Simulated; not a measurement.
Program: an electronic-structure code. Geometries: PBE0-D4/def2-TZVP. ΔE: electronic, gas phase. CBS: MP2 limit from def2 TZ/QZ plus the TZ coupled-cluster correction, frozen cores. DFT in def2-TZVPP. def2 core potentials past Kr. For Sn outer-core shells are correlated without core-valence functions, which leaves a few kJ/mol of doubt a bond. One conformer a species, not always the lowest.

Reaction (formal exchange of groups at the Sn–Si bond): `C=C[SiH2][SnH3]` + `BC=C` → `B[C](=C)[SnH3]` + `C=C[SiH3]`

```
             level  ΔE (kJ/mol)
           PBE0-D4         56.7
SCS-MP2/def2-TZVPP         37.2
     HF/def2-QZVPP         45.0
      HF/CBS(def2)         45.0
```

**Question.** What does CCSD(T)/CBS give? (Estimate.)

**Answer.** The calculation gave: +45.8 kJ/mol. The listed levels differ from it by 10.9, -8.6, -0.8, -0.8 kJ/mol.

Largest T1 diagnostic among the species: 0.013.

In def2-TZVPP, CCSD(T) changes the Hartree–Fock value by −3.8 kJ/mol (the triples alone add −1.4 kJ/mol) and MP2 changes it by −6.7 kJ/mol.

CCSD(T)/CBS has its own doubt, a few kJ/mol and more with outer-core shells, so smaller differences from it don't rank the levels.

Wall-clock times of runs on species here (8 to 12 atoms): PBE0-D4/def2-TZVPP single point (4 runs), 1.9 to 2.7 s each on 2 to 4 threads; PBE0-D4/def2-TZVP vibrational analysis (2 runs), 58 to 65 s each on 2 threads. They ran on Arm Neoverse V1 or Intel Xeon 6975P-C (where recorded). Some hosts were shared, so the times are rough. The program was a development build.
